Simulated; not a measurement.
`CO[SiH](N)F` → `[CH2]` (triplet) + `N[SiH](O)F`  (formal loss of a carbene)

Calculated with an electronic-structure code (gas phase, PBE0-D4/def2-TZVP geometries, no zero-point term in ΔE). CCSD(T)/CBS adds triple-zeta CCSD(T) − MP2 to the extrapolated MP2 energy (def2 sets, frozen cores). This one scheme is used for every species. DFT in def2-TZVPP. Triplets are unrestricted, without spin–orbit coupling. One conformer a species, not always the lowest.

`CO[SiH](N)F`:

```xyz
11

C    -0.865   -0.336    1.669
O    -0.323   -0.641    0.403
Si    0.584    0.371   -0.490
N     0.627   -0.270   -2.048
F    -0.093    1.820   -0.378
H    -1.402    0.617    1.657
H    -0.082   -0.291    2.433
H    -1.564   -1.130    1.938
H     1.962    0.566    0.010
H     1.332   -0.007   -2.715
H    -0.175   -0.699   -2.477
```

`[CH2]` (triplet):

Cartesian coordinates in Å:
```
C 0.227 0.153 0.039
H 0.121 -0.630 0.775
H -0.348 0.477 -0.814
```

`N[SiH](O)F`:

Z-matrix (Å, degrees):
```
Si
O 1 1.629
F 1 1.596 2 112.6
N 1 1.699 2 110.7 3 116.3
H 1 1.474 2 104.5 3 -115.6
H 2 0.959 1 117.0 3 -71.5
H 4 1.007 1 120.5 2 -153.1
H 4 1.006 1 121.6 2 56.5
```

CCSD(T)/CBS gives +90.1 kcal/mol.

Q: Another level gave +88.2 kcal/mol. Which?
A. CCSD/def2-TZVPP
B. MP2/def2-TZVPP
C. HF/def2-TZVPP
D. LC-ωPBE/def2-TZVPP

A: D. LC-ωPBE 88.2, HF/def2-TZVPP 58.2, MP2/def2-TZVPP 89.6, CCSD/def2-TZVPP 85.5 kcal/mol.

Q: What do rigid-rotor, harmonic-oscillator terms from PBE0-D4/def2-TZVP frequencies (298.15 K, 1 bar) make of the CCSD(T)/CBS value? (An estimate is asked.)

A: the program gave: ΔZPE = -6.8 kcal/mol, ΔH = +84.5 kcal/mol, ΔS = 148 J/(mol·K), ΔG = +74.0 kcal/mol. Open shells count their whole term as degenerate.

Largest T1 diagnostic among the species: 0.011.

The D4 term adds +2.2 kcal/mol with B3LYP and +1.2 kcal/mol with PBE0; it sums over pairs of atoms, weighted by their polarisabilities, and B3LYP, whose exchange is more repulsive, gets the larger term. At CCSD(T), def2-SVP lies −1.2 kcal/mol from the extrapolated value and def2-TZVPP −2.3 kcal/mol.

B3LYP here is the variant with VWN-RPA as its local correlation; programs differ in this.

CCSD(T)/CBS has its own doubt, a few kJ/mol and more with outer-core shells, so smaller differences from it don't rank the levels.

Wall times of runs on species here (3 to 11 atoms): LC-wPBE/def2-TZVPP single point (2 runs), 0.55 to 2 s each on 2 threads; PBE0-D4/def2-TZVPP single point (3 runs), 0.5 to 2.2 s each on 2 to 4 threads; CCSD(T)/def2-SVP single point (3 runs), 0.46 to 3.2 s each on 2 to 4 threads; CCSD(T)/def2-TZVPP single point (3 runs), 1 to 45 s each on 2 to 4 threads, plus one NVIDIA H100 GPU for one of the runs; PBE0-D4/def2-TZVP relaxation (3 runs), 2.4 to 38 s each on 2 to 4 threads; PBE0-D4/def2-TZVP vibrational analysis (3 runs), 1.9 to 87 s each on 2 to 4 threads. The processor was AMD EPYC 7R13 (where recorded). Some hosts and some GPUs were shared, and the program was a development build.
